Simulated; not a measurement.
La2+, configuration [Xe] 5d1 (the NIST ground configuration).

All-electron calculation, scalar-relativistic Kohn-Sham, LDA (Slater exchange, Perdew-Wang correlation), spin-polarised, spherical densities, finite nucleus; open shells are filled with parallel spins first (spin-orbit coupling, left out, can overturn this in heavy ions); Fermi nuclear charge, rms radius 4.855 fm. Program: a radial shooting solver on a logarithmic mesh with Libxc functionals.

Energy parts (eV):
| part | energy |
|---|---|
| total | -230912.28 |
| kinetic | 244170.28 |
| electron-nucleus | -558265.33 |
| Hartree | 88525.22 |
| exchange-correlation | -5342.44 |

Orbitals (lengths in bohr, moments of r in powers of bohr; r(90%) holds 90 % of the orbital's charge):
[
 {"orbital": "1s down", "occ.": "1", "eigenvalue (eV)": "-38720.85", "r(90%)": "0.0452"},
 {"orbital": "1s up", "occ.": "1", "eigenvalue (eV)": "-38720.85", "r(90%)": "0.0452"},
 {"orbital": "2s up", "occ.": "1", "eigenvalue (eV)": "-6176.048", "r(90%)": "0.166"},
 {"orbital": "2s down", "occ.": "1", "eigenvalue (eV)": "-6176.015", "r(90%)": "0.166"},
 {"orbital": "2p up", "occ.": "3", "eigenvalue (eV)": "-5539.958", "r(90%)": "0.153"},
 {"orbital": "2p down", "occ.": "3", "eigenvalue (eV)": "-5539.932", "r(90%)": "0.153"},
 {"orbital": "3s up", "occ.": "1", "eigenvalue (eV)": "-1330.652", "r(90%)": "0.419"},
 {"orbital": "3s down", "occ.": "1", "eigenvalue (eV)": "-1330.632", "r(90%)": "0.419"},
 {"orbital": "3p up", "occ.": "3", "eigenvalue (eV)": "-1127.453", "r(90%)": "0.425"},
 {"orbital": "3p down", "occ.": "3", "eigenvalue (eV)": "-1127.432", "r(90%)": "0.425"},
 {"orbital": "3d up", "occ.": "5", "eigenvalue (eV)": "-834.5640", "r(90%)": "0.407"},
 {"orbital": "3d down", "occ.": "5", "eigenvalue (eV)": "-834.5353", "r(90%)": "0.407"},
 {"orbital": "4s up", "occ.": "1", "eigenvalue (eV)": "-278.6163", "r(90%)": "0.941"},
 {"orbital": "4s down", "occ.": "1", "eigenvalue (eV)": "-278.5648", "r(90%)": "0.941"},
 {"orbital": "4p up", "occ.": "3", "eigenvalue (eV)": "-212.4607", "r(90%)": "1.01"},
 {"orbital": "4p down", "occ.": "3", "eigenvalue (eV)": "-212.4106", "r(90%)": "1.01"},
 {"orbital": "4d up", "occ.": "5", "eigenvalue (eV)": "-116.6768", "r(90%)": "1.16"},
 {"orbital": "4d down", "occ.": "5", "eigenvalue (eV)": "-116.6198", "r(90%)": "1.15"},
 {"orbital": "5s up", "occ.": "1", "eigenvalue (eV)": "-51.9171", "r(90%)": "2.23"},
 {"orbital": "5s down", "occ.": "1", "eigenvalue (eV)": "-51.5813", "r(90%)": "2.22"},
 {"orbital": "5p up", "occ.": "3", "eigenvalue (eV)": "-35.2806", "r(90%)": "2.61"},
 {"orbital": "5p down", "occ.": "3", "eigenvalue (eV)": "-34.8438", "r(90%)": "2.59"},
 {"orbital": "5d up", "occ.": "1", "eigenvalue (eV)": "-15.1249", "r(90%)": "3.88"},
 {"orbital": "5d down", "occ.": "0", "eigenvalue (eV)": "-14.5399", "r(90%)": "3.90"}
]

The highest occupied level is 5d up at -15.125 eV. Summed over all electrons, <r^2> = 47.43 bohr^2, which gives a Langevin (diamagnetic) susceptibility term of -37.6 x 10^-6 cm^3/mol. The density falls to 0.001 e/bohr^3 at r = 3.92 bohr. The spin density at the nucleus is -1.369 e/bohr^3 (1s -0.011, 2s -0.082, 3s -0.028, 4s 0.086, 5s -1.335).

The run behind this took 0.34 s of wall time on one thread (processor not recorded).
